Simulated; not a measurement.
**Redistribution: CHBr2Cl + C3H7I → CHBr2I + C3H7Cl**

Species: CHBr2Cl `ClC(Br)Br`, singlet; C3H7I (2-iodopropane) `CC(C)I`, singlet; CHBr2I (dibromoiodomethane) `BrC(Br)I`, singlet; C3H7Cl (2-chloropropane) `CC(C)Cl`, singlet. The partners trade Cl for I; both sit on C, so the bond types are kept.

Shapes, held fixed at every level: PBE0-D4/def2-TZVP. Programs: an electronic-structure code. The zero-point and thermal change to 298 K, harmonic and unscaled (PBE0-D4/def2-TZVP), is +0.2 kJ/mol.

| level | kind | ΔH(298 K) (kJ/mol) | less CCSD(T)/def2-TZVPP | core time (sum over the molecules) |
| --- | --- | --- | --- | --- |
| PBE-D4/def2-TZVPP | GGA | -0.1 | +1.2 | 31 s |
| r2SCAN-D4/def2-TZVPP | meta-GGA | 0.0 | +1.3 | 63 s |
| r2SCAN0-D4/def2-TZVPP | global hybrid | -0.5 | +0.8 | 67 s |
| B2PLYP/def2-TZVPP | double hybrid | -2.4 | -1.1 | 68 s |
| MP2/def2-SVP | perturbation theory | -1.2 | +0.1 | – |
| MP2/def2-TZVPP | perturbation theory | -1.9 | -0.6 | – |
| CCSD(T)/def2-TZVPP | coupled cluster or CI | -1.3 | 0.0 | 28 min |

The highest level, CCSD(T)/def2-TZVPP, gives ΔH(298 K) = -1.3 kJ/mol; the levels span -2.4 to 0.0. That is about zero within the method's error. They disagree on the sign: 1 of 7 are positive. The column of differences is taken from that level and isn't an error. No measured value is set beside it here. For atoms past krypton def2 sets carry core potentials with scalar relativity. Relativity is left out for Br unless named. Correlated rows may include outer-core shells of Br, I, which these sets cover unevenly. Core time is wall time times threads, on shared x86 and Arm servers, and rough.

Run times: 28 timed runs behind this (inputs of 5 to 11 atoms) took 1.9 s to 6.8 min of wall time each (median 4.7 s), on 2 to 4 threads of Arm Neoverse V1 or Arm Neoverse V2. Of these: PBE-D4/def2-TZVPP single point (4 runs), 1.9 to 3.8 s each; CCSD(T)/def2-TZVPP single point (4 runs), 25 s to 6.8 min each. The times give a sense of scale, and aren't a controlled comparison. The hosts were shared, so the times are rough. The program was a development build.
